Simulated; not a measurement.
Reactions of C₄H₅F (`CC1(F)C=C1`).

Isolated molecules relaxed with PBE0-D4/def2-TZVP; ΔE leaves out vibrations. CBS: MP2 limit from def2 TZ/QZ plus the TZ coupled-cluster correction, frozen cores. This one scheme is used for every species, atoms too. DFT in def2-TZVPP. Open shells (•) are unrestricted, without spin–orbit coupling. Spin–orbit coupling would lower the free atoms: a little for C, F. Each species was taken in one conformer, which may not be the lowest.

```
                                             reaction  ωB97X-V (kcal/mol)  PBE0-D4 (kcal/mol)  r2SCAN-D4 (kcal/mol)  ωB97M-V (kcal/mol)
         `CC1(F)C=C1` → `FC1C=C1` + `[CH2]` (triplet)               110.6               107.4                 103.0               108.7
                            `CC1(F)C=C1` → `C#CC(C)F`                -6.4                -4.9                  -6.6                -8.4
                           `CC1(F)C=C1` → `C=C=C(C)F`                -8.8               -10.2                 -12.2               -10.9
                          `CC1(F)C=C1` → `CC1=C(F)C1`                10.2                 8.2                   9.3                10.3
                      `CC1(F)C=C1` → 4 C• + F• + 5 H•               997.7              1008.6                1001.4               999.3
                              `CC1(F)C=C1` → `C#CCCF`                -5.8                -4.5                  -5.5                -7.6
`CC1(F)C=C1` + `C[SiH2]SS` → `C[SiH2]SSC` + `FC1C=C1`                 3.0                 2.3                   2.5                 3.0
             `CC1(F)C=C1` + HCl → `CC1(Cl)C=C1` + H–F                 1.0                -1.1                   0.1                 0.3
                            `CC1(F)C=C1` → `FCC1=CC1`                 9.5                 8.8                   9.8                 9.6
                           `CC1(F)C=C1` → `C=C/C=C\F`               -21.6               -23.4                 -25.4               -23.6
```

Q: Give the CCSD(T)/CBS values in the same order. (Estimate.)

A: the program gave: 108.1, -10.8, -11.1, 10.7, 993.3, -10.2, 2.7, -2.6, 9.4, -25.5 kcal/mol.

Largest T1 diagnostic: 0.012, for `C=C/C=C\F`.

Wall-clock times of runs on species here (2 to 13 atoms): PBE0-D4/def2-TZVPP single point (14 runs), 0.15 to 8.5 s each on 2 to 4 threads, plus one NVIDIA H100 GPU for one of the runs; B97M-V/def2-TZVPP single point (13 runs), 0.45 to 15 s each on 2 to 4 threads, plus one NVIDIA H100 GPU for one of the runs; PBE0-D4/def2-TZVP relaxation (14 runs), 0.65 to 50 s each on 2 to 4 threads, plus one NVIDIA H100 GPU for one of the runs; PBE0-D4/def2-TZVP vibrational analysis (13 runs), 1.2 s to 3.6 min each on 2 to 4 threads, plus one NVIDIA H100 GPU for one of the runs. They ran on various AMD EPYC and Arm Neoverse processors (where recorded). Some hosts and some GPUs were shared, and the program was a development build.
